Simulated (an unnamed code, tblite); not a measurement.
Two members of one family (Tetrafluorophthalocyanine complexes), computed with the unnamed code in the gas phase. HOMO and LUMO are taken over both spins. Binding counts from free atoms in the multiplicity of their measured ground term, without zero-point energy. Singlets are spin-restricted. Names give formal oxidation states. The structures are stationary points that may keep the symmetry of their start. Remarks come from the PBE and PBE0 runs and from stability tests at other levels; not every state was tested. HOMO above LUMO (over both spins in singlets and doublets, within one spin in higher multiplets; at PBE or PBE0), or a gap under 0.15 eV within one spin, warns that the state may not be the lowest or that an electron is smeared out.

First: Fe tetrafluorophthalocyanine (triplet, charge 0, PBE-D4/def2-SVP geometry).

Cartesian coordinates in Å:
```
F -7.4605 -1.7911 1.5158
C -6.1931 -1.3779 1.6881
C -5.8077 -0.9375 2.9755
C -4.4989 -0.4995 3.2023
C -3.6069 -0.5157 2.1188
C -4.0132 -0.9599 0.8404
C -5.3201 -1.4029 0.5960
C -2.8499 -0.8416 -0.0290
N -2.8801 -1.1747 -1.3100
C -1.8223 -1.0647 -2.0954
N -0.5575 -0.6072 -1.7498
C 0.2305 -0.6669 -2.8933
N 1.5033 -0.3267 -3.0147
C 2.2086 0.1377 -1.9956
N 1.7741 0.3426 -0.6901
C 2.8515 0.8385 0.0303
N 2.8811 1.1722 1.3101
C 1.8235 1.0625 2.0964
N 0.5576 0.6058 1.7509
C -0.2300 0.6663 2.8929
N -1.5026 0.3264 3.0152
C -2.2085 -0.1391 1.9967
N -1.7731 -0.3439 0.6909
C 0.5529 1.1782 4.0100
C 0.2185 1.4218 5.3487
C 1.2412 1.9264 6.1576
F 0.9836 2.1812 7.4524
C 2.5440 2.1846 5.6748
C 2.8614 1.9356 4.3346
C 1.8479 1.4287 3.5059
C 4.0144 0.9577 -0.8394
C 5.3213 1.3994 -0.5957
C 6.1938 1.3751 -1.6889
F 7.4621 1.7872 -1.5177
C 5.8081 0.9356 -2.9766
C 4.4985 0.4987 -3.2023
C 3.6070 0.5143 -2.1177
C -0.5534 -1.1778 -4.0094
C -0.2192 -1.4174 -5.3493
C -1.2424 -1.9202 -6.1587
F -0.9865 -2.1724 -7.4539
C -2.5458 -2.1795 -5.6753
C -2.8612 -1.9341 -4.3345
C -1.8481 -1.4292 -3.5050
H -6.5590 -0.9526 3.7785
H -4.1722 -0.1517 4.1924
H -5.6468 -1.7494 -0.3934
H -0.7876 1.2284 5.7464
H 3.2900 2.5807 6.3785
H 3.8672 2.1287 3.9359
H 5.6493 1.7452 0.3936
H 6.5585 0.9505 -3.7792
H 4.1705 0.1517 -4.1923
H 0.7858 -1.2246 -5.7476
H -3.2924 -2.5750 -6.3801
H -3.8680 -2.1273 -3.9355
Fe 0.0008 -0.0009 0.0010
```

| level | HOMO (eV) | LUMO (eV) | gap (eV) | binding per atom (eV) |
| --- | --- | --- | --- | --- |
| PBE-D4/def2-SVP | -4.74 | -4.20 | 0.54 | 6.08 |
| r2SCAN-D4/def2-SVP | -5.01 | -4.03 | 0.98 | 5.78 |
| PBE0-D4/def2-SVP | -5.63 | -3.46 | 2.17 | 5.85 |

Metal–donor distances: 4 × N 1.93 Å. The relaxed quintet lies at 1.13 eV (r2SCAN-D4/def2-SVP) to 1.24 eV (B97M-V/def2-SVP) from the triplet. Remarks: triplet lowest at PBE0, HOMO above LUMO (singlet), restricted SCF unstable in HF (singlet), gap within one spin near zero at PBE or PBE0 (quintet).

Second: CoCl tetrafluorophthalocyanine (singlet, charge 0, PBE-D4/def2-SVP geometry).

Cartesian coordinates in Å:
```
F -6.6773 2.7843 -2.9413
C -5.7627 1.9286 -2.4546
C -6.1091 0.5599 -2.3749
C -5.1906 -0.3689 -1.8735
C -3.9366 0.1110 -1.4641
C -3.6124 1.4792 -1.5544
C -4.5185 2.4250 -2.0504
C -2.2533 1.6120 -1.0458
N -1.6321 2.7763 -0.9989
C -0.4016 2.8884 -0.5337
N 0.4105 1.8785 -0.0376
C 1.6205 2.4610 0.2984
N 2.6969 1.8675 0.7837
C 2.7312 0.5667 1.0070
N 1.7141 -0.3554 0.7959
C 2.2182 -1.5984 1.1386
N 1.6044 -2.7657 1.0723
C 0.3637 -2.8737 0.6339
N -0.4705 -1.8538 0.1970
C -1.6594 -2.4450 -0.1977
N -2.7265 -1.8551 -0.7048
C -2.7688 -0.5511 -0.9068
N -1.7737 0.3788 -0.6383
C -1.6048 -3.8830 0.0315
C -2.5481 -4.8965 -0.1755
C -2.1436 -6.1910 0.1687
F -3.0024 -7.2093 -0.0078
C -0.8657 -6.4837 0.6962
C 0.0634 -5.4568 0.8991
C -0.3251 -4.1525 0.5584
C 3.5865 -1.4694 1.6231
C 4.4984 -2.4164 2.1043
C 5.7479 -1.9222 2.4946
F 6.6691 -2.7806 2.9637
C 6.0922 -0.5537 2.4196
C 5.1663 0.3792 1.9385
C 3.9080 -0.0990 1.5402
C 1.5727 3.8952 0.0508
C 2.5196 4.9085 0.2516
C 2.1193 6.2013 -0.1037
F 2.9820 7.2180 0.0626
C 0.8415 6.4937 -0.6344
C -0.0916 5.4686 -0.8239
C 0.2935 4.1646 -0.4748
H -7.1094 0.2558 -2.7160
H -5.4345 -1.4381 -1.8006
H -4.2754 3.4932 -2.1246
H -3.5472 -4.6976 -0.5854
H -0.6302 -7.5303 0.9386
H 1.0635 -5.6570 1.3084
H 4.2565 -3.4853 2.1725
H 7.0970 -0.2515 2.7465
H 5.4084 1.4490 1.8702
H 3.5192 4.7084 0.6597
H 0.6101 7.5377 -0.8878
H -1.0916 5.6677 -1.2341
Co 0.0133 -0.0051 -0.0346
Cl 0.7749 -0.3118 -2.0455
```

**Question.** What does the change do? Estimate second minus first.

**Answer.** 
```json
{"level": "PBE-D4/def2-SVP", "Δ HOMO (eV)": "-0.44", "Δ LUMO (eV)": "-0.43", "Δ gap (eV)": "0.01", "Δ binding per atom (eV)": "-0.06"}
{"level": "r2SCAN-D4/def2-SVP", "Δ HOMO (eV)": "-0.33", "Δ LUMO (eV)": "-0.59", "Δ gap (eV)": "-0.26", "Δ binding per atom (eV)": "-0.06"}
{"level": "PBE0-D4/def2-SVP", "Δ HOMO (eV)": "-0.10", "Δ LUMO (eV)": "-0.14", "Δ gap (eV)": "-0.04", "Δ binding per atom (eV)": "-0.07"}
```

Metal–donor distances: 4 × N 1.92 Å, 1 × Cl 2.17 Å. The relaxed triplet lies at 0.08 eV (PBE0-D4/def2-SVP) to 0.26 eV (PBE-D4/def2-SVP) from the singlet, nearly a tie at some levels. The relaxed quintet lies at 0.30 eV (PBE0-D4/def2-SVP) to 0.93 eV (PBE-D4/def2-SVP) from the singlet. Remarks: restricted SCF unstable in HF, gap within one spin near zero at PBE or PBE0 (triplet), gap within one spin near zero at PBE or PBE0 (quintet).

Cost, on AMD EPYC 7R13: PBE-D4/def2-SVP single point in the unnamed code (8 runs, 57 to 58 atoms), 13 to 60 s each on one NVIDIA H100 GPU, with 4 threads; PBE0-D4/def2-SVP single point in the unnamed code (7 runs, 57 to 58 atoms), 17 to 63 s each on one NVIDIA H100 GPU, with 4 threads; r2SCAN-D4/def2-SVP single point in the unnamed code (7 runs, 57 to 58 atoms), 23 to 63 s each on one NVIDIA H100 GPU, with 4 threads; B97M-V/def2-SVP single point in the unnamed code (2 runs, 57 atoms), 61 to 86 s each on one NVIDIA H100 GPU, with 4 threads; PBE-D4/def2-SVP relaxation in the unnamed code (2 runs, 57 to 58 atoms), 59 s to 2.2 min each on one NVIDIA H100 GPU, with 4 threads. The hosts and some GPUs were shared with other jobs. The unnamed code was a development build.
